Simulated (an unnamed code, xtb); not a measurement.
Bond length: GFN2-xTB against PBE0 for 6 species with Ge–Ge bonds (Å; each level at its own relaxed geometries; xtb for GFN2-xTB; the unnamed code for the rest; where no basis is named, def2-TZVP; DFT functionals carry a dispersion term only where D3 is named).

```tsv
species	quantity	GFN2-xTB	PBE	PBE0	GFN2-xTB − PBE0
digermane (SMILES [GeH3][GeH3]), singlet	mean Ge–Ge bond	2.363	2.435	2.422	-0.058
C2H8Ge2 (SMILES C=[CH][GeH2][GeH3]), singlet	mean Ge–Ge bond	2.383	2.443	2.429	-0.045
trigermane (SMILES [GeH3][GeH2][GeH3]), singlet	mean Ge–Ge bond	2.381	2.439	2.425	-0.044
Ge2H10Si2, [SiH3][GeH]([SiH3])[GeH3] (Cs), singlet	mean Ge–Ge bond	2.406	2.445	2.430	-0.024
ClGe2H3, [Cl][Ge][GeH3] (Cs), singlet	mean Ge–Ge bond	2.532	2.545	2.524	+0.008
[Ge3H7]+, singlet	mean Ge–Ge bond	2.487	2.471	2.459	+0.027
```

Over these rows GFN2-xTB lies above PBE0 in 2 and below it in 4. Mean signed difference -0.023 Å (median -0.034), mean absolute 0.035 Å. Range: -0.058 (digermane (SMILES [GeH3][GeH3]), singlet) to +0.027 ([Ge3H7]+, singlet); nearest: ClGe2H3, [Cl][Ge][GeH3] (Cs), singlet.

PBE0 is itself an approximate functional, so these are differences between two approximations. How the rows were picked: each rests on the lowest structure that PBE0 found for a species, here main-group singlets alone whose bonds of this kind lie within 0.06 Å of each other, and only if it has the bonds drawn (isomer and cluster sets apart). 10 such values of this class stand on points that pass the checks (modes over 15 cm⁻¹, clear bonding, no singlet with degenerate open orbitals and, where defined, T1 under 0.022 for singlets or 0.03 for open shells and <S²> within 0.1 of the pure value); species with a large T1 in CCSD(T) are not taken. For 6 of them GFN2-xTB reaches like points (same bonds, angles within 12°, torsions within 30°, angle sums at three-coordinate atoms within 8°) that pass too; the other 4 are left out, so the spread may be understated. All of them are shown. Differences are taken before rounding.
